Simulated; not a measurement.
Exchange energies: the exact (Fock) value of the Kohn-Sham orbitals and density-functional approximations, as 100 (|E| - |E exact|)/|E exact|, negative where the magnitude is too small. Species: Se4+ [Ar] 3d10 4s2; Cd [Kr] 4d10 5s2; In21+ [Ar] 3d10; F2+ [He] 2s2 2p3. Calculated with a radial shooting solver on a logarithmic mesh with Libxc functionals: non-relativistic Kohn-Sham, exchange-only PBE, spin-polarised, spherical densities, point nucleus. Every spin shell is full or empty, so the densities are truly spherical. Functionals are evaluated on that one density, not self-consistently.

| functional | Se4+ | Cd | In21+ | F2+ |
|---|---|---|---|---|
| exact (hartree) | -84.0547 | -148.722 | -134.982 | -9.17876 |
| LDA | -5.62 | -4.89 | -5.58 | -10.25 |
| PBEsol | -2.48 | -2.26 | -2.66 | -4.39 |
| RPBE | -0.02 | -0.19 | -0.39 | +0.18 |
| AM05 | -5.12 | -4.55 | -5.06 | -8.46 |
| G96 | +0.43 | +0.38 | +0.17 | -0.09 |
| EV93 | +0.22 | -0.23 | -0.20 | +2.64 |
| Tao-Mo | -0.56 | -0.76 | -0.97 | +0.15 |
| TASK | -2.44 | -2.25 | -2.08 | -2.59 |
| MVS | +0.07 | +0.09 | -0.06 | -0.29 |

Timing: 4 timed runs behind this needed 0.1 to 0.24 s of wall time each, on one thread (processor not recorded).
